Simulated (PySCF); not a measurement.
# Working out the ionisation energy of At²⁺

At²⁺ [Xe] 4f14 5d10 6s2 6p3 (4S) → At³⁺ [Xe] 4f14 5d10 6s2 6p2 (3P). Calculation: PySCF 2.14, in aug-cc-pVTZ-DK3 (9s8p6d3f, 84 functions); the spin-free X2C one-electron Hamiltonian (Gaussian nucleus). Frozen: [Xe] 4f14 5d10. Energies in hartree (1 hartree = 27.21139 eV):

```json
{"part": "UHF", "At²⁺ (lower)": "-22863.692627", "At³⁺ (upper)": "-22862.654150"}
{"part": "CCSD correlation", "At²⁺ (lower)": "-0.062526", "At³⁺ (upper)": "-0.049020"}
{"part": "(T)", "At²⁺ (lower)": "-0.001328", "At³⁺ (upper)": "-0.000714"}
```

**Question.** What does Hartree-Fock give?

**Answer.** (-22862.654150) − (-22863.692627) = 1.038477 hartree = 28.258 eV.

**Question.** What do CCSD and CCSD(T) give?

**Answer.** The CCSD correlation energies differ by 0.013506 hartree = 0.368 eV and the triples by 0.000614 hartree = 0.017 eV, so CCSD gives 28.626 eV and CCSD(T) 28.643 eV.

Reference: 26.58 ± 0.05 eV (semi-empirical (NIST evaluation); NIST Atomic Spectra Database, ionization energies), between the lowest levels; spin-orbit coupling is absent from the calculation.

What remains against the reference includes basis incompleteness, the frozen core and higher excitations.
